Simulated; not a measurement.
`CBB(N)Br` + NH₃ → `CBN` + `NBBr`  (cleavage of the B–B bond)

Computed with an electronic-structure code on PBE0-D4/def2-TZVP structures; ΔE is electronic, products minus reactants. CBS: MP2 limit from def2 TZ/QZ plus the TZ coupled-cluster correction, frozen cores. This one scheme is used for every species. Functionals use def2-TZVPP. HSE06 is defined as in plane-wave codes. For Br outer-core shells are correlated without core-valence functions, which leaves a few kJ/mol of doubt a bond. Scalar relativity is left out up to krypton. One conformer a species, not always the lowest.

```json
{"level": "B97M-V", "ΔE (kJ/mol)": "-152.5", "difference from CCSD(T)/CBS": "3.3"}
{"level": "r2SCANh-D4", "ΔE (kJ/mol)": "-157.9", "difference from CCSD(T)/CBS": "-2.1"}
{"level": "HSE06-D4", "ΔE (kJ/mol)": "-154.5", "difference from CCSD(T)/CBS": "1.3"}
{"level": "r2SCANh", "ΔE (kJ/mol)": "-159.2", "difference from CCSD(T)/CBS": "-3.4"}
{"level": "r2SCAN0", "ΔE (kJ/mol)": "-160.4", "difference from CCSD(T)/CBS": "-4.6"}
{"level": "HF/def2-SVP", "ΔE (kJ/mol)": "-177.6", "difference from CCSD(T)/CBS": "-21.8"}
{"level": "CCSD(T)/def2-SVP", "ΔE (kJ/mol)": "-177.9", "difference from CCSD(T)/CBS": "-22.1"}
{"level": "SCS-MP2/def2-TZVPP", "ΔE (kJ/mol)": "-162.8", "difference from CCSD(T)/CBS": "-7.0"}
{"level": "CCSD/def2-TZVPP", "ΔE (kJ/mol)": "-159.3", "difference from CCSD(T)/CBS": "-3.5"}
{"level": "CCSD(T)/def2-TZVPP", "ΔE (kJ/mol)": "-158.8", "difference from CCSD(T)/CBS": "-3.0"}
{"level": "CCSD(T)/CBS", "ΔE (kJ/mol)": "-155.8", "difference from CCSD(T)/CBS": "0"}
```

Largest T1 diagnostic among the species: 0.011.

From BLYP to BHLYP (50 % exact exchange), in def2-TZVPP and without D4, ΔE moves by −4.1 kJ/mol. The D4 term adds +5.7 kJ/mol with B3LYP and +3.5 kJ/mol with PBE0; it sums over pairs of atoms, weighted by their polarisabilities, and B3LYP, whose exchange is more repulsive, gets the larger term. In def2-TZVPP, CCSD(T) changes the Hartree–Fock value by +7.4 kJ/mol (the triples alone add +0.5 kJ/mol) and MP2 changes it by +3.9 kJ/mol.

CCSD(T)/CBS has its own doubt, a few kJ/mol and more with outer-core shells, so smaller differences from it don't rank the levels.

B3LYP here is the variant with VWN-RPA as its local correlation; programs differ in this.

Wall times of runs on species here (4 to 11 atoms): CCSD(T)/def2-SVP single point (4 runs), 0.51 to 12 s each; PBE0-D4/def2-TZVPP single point (4 runs), 0.46 to 3.7 s each; r2SCANh-D4/def2-TZVPP single point (4 runs), 1.2 to 6 s each; B97M-V/def2-TZVPP single point (4 runs), 1.2 to 12 s each; CCSD(T)/def2-TZVPP single point (4 runs), 1.6 s to 4.8 min each; PBE0-D4/def2-TZVP vibrational analysis (4 runs), 7.5 s to 3.3 min each. They ran on 2 to 4 threads of AMD EPYC 7R13 or Arm Neoverse V1 (where recorded). Some hosts were shared with other jobs. The program was a development build.
